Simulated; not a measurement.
Species: Al3+. Configuration: [He] 2s2 2p4 3p2 (not the ground configuration).

Method: scalar-relativistic Kohn-Sham, exchange-only r2SCAN, spin-polarised, spherical densities, finite nucleus; open shells are filled with parallel spins first; meta-GGA in the generalised Kohn-Sham scheme; Fermi nuclear charge, rms radius 3.061 fm; computed with a radial shooting solver on a logarithmic mesh with Libxc functionals.

Energy parts (eV):
part                  energy
total              -6361.524
kinetic             6384.249
electron-nucleus  -14589.703
Hartree             2278.254
exchange            -434.325

Orbitals (lengths in bohr, moments of r in powers of bohr):
| orbital | occ. | eigenvalue (eV) | <r> |
|---|---|---|---|
| 1s up | 1 | -1615.956 | 0.1202 |
| 1s down | 1 | -1610.833 | 0.1198 |
| 2s up | 1 | -186.4994 | 0.5835 |
| 2s down | 1 | -176.9408 | 0.5927 |
| 2p up | 3 | -148.4724 | 0.5398 |
| 2p down | 1 | -137.0258 | 0.5525 |
| 3p up | 2 | -35.6531 | 1.924 |

The highest occupied level is 3p up at -35.653 eV. The spin density at the nucleus is -0.273 e/bohr^3 (1s -3.199, 2s 2.926). The density falls to 0.001 e/bohr^3 at r = 3.39 bohr. The electron density at the nucleus is 1511 e/bohr^3 (large components only).

Time and hardware: the run behind this took 0.1 s of wall time on one thread (processor not recorded).
